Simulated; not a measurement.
Results of a calculation; reference values are marked as such.
The radium ion Ra10+, configuration [Xe] 4f14 5d10.

Level of theory: scalar-relativistic Kohn-Sham, PBE, spin-polarised, spherical densities, finite nucleus; Fermi nuclear charge, rms radius 5.7211 fm (a radial shooting solver on a logarithmic mesh with Libxc functionals).

Energy parts (eV):
part                       energy
total                  -678618.67
kinetic                 783747.28
electron-nucleus      -1695536.56
Hartree                 244920.69
exchange-correlation    -11750.08

Orbitals (lengths in bohr, moments of r in powers of bohr):
orbital	occ.	eigenvalue (eV)	<r^4>
1s	2	-104257.1	2.475e-07
2s	2	-19272.75	0.00003461
2p	6	-16269.45	0.00003023
3s	2	-4882.034	0.001227
3p	6	-4037.772	0.001419
3d	10	-3252.561	0.001092
4s	2	-1298.526	0.02548
4p	6	-1022.017	0.03476
4d	10	-725.9932	0.04460
4f	14	-406.1003	0.05682
5s	2	-373.4516	0.4926
5p	6	-290.0961	0.7965
5d	10	-197.5692	1.600

The highest occupied level is 5d at -197.57 eV. The electron density at the nucleus is 4.846e+06 e/bohr^3 (large components only). Summed over all electrons, <r^2> = 21.96 bohr^2, which gives a Langevin (diamagnetic) susceptibility term of -17.4 x 10^-6 cm^3/mol. For comparison, the ionisation energy in NIST's Atomic Spectra Database is 205 eV (theoretical). In exact Kohn-Sham theory the highest level is minus the ionisation energy, but local and semilocal functionals leave it too shallow, through self-interaction and a potential that decays too fast; potentials with the right tail come closer.

Beside tabulated values, note that scalar-relativistic runs lack spin-orbit coupling.

The run behind this took 0.29 s (wall time) on one thread (processor not recorded).
